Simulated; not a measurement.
Question: Coulomb parameter of the 5f shell of the einsteinium ion Es2+ in the model configuration [Rn] 5f10 7p1, as a second difference U = [E(n + 0.25) + E(n - 0.25) - 2 E(n)] / (0.25)^2 with all orbitals relaxed. "Bare": the charge of the atom changes with n. "Screened": the 7p shell takes up the change at fixed total charge, which measures U(5f,5f) + U(7p,7p) - 2 U(5f,7p). Calculated with a radial shooting solver on a logarithmic mesh with Libxc functionals: scalar-relativistic Kohn-Sham, PBE, spin-unpolarised, spherical densities, point nucleus. Estimate both.

Answer: U(bare) = 14.650 eV, U(screened by 7p) = 5.991 eV, against the Slater integral F0(5f,5f) = 22.672 eV with frozen orbitals.

Time and hardware: 5 timed runs behind this took 0.19 to 0.21 s of wall time each (median 0.19 s), on one thread (processor not recorded).
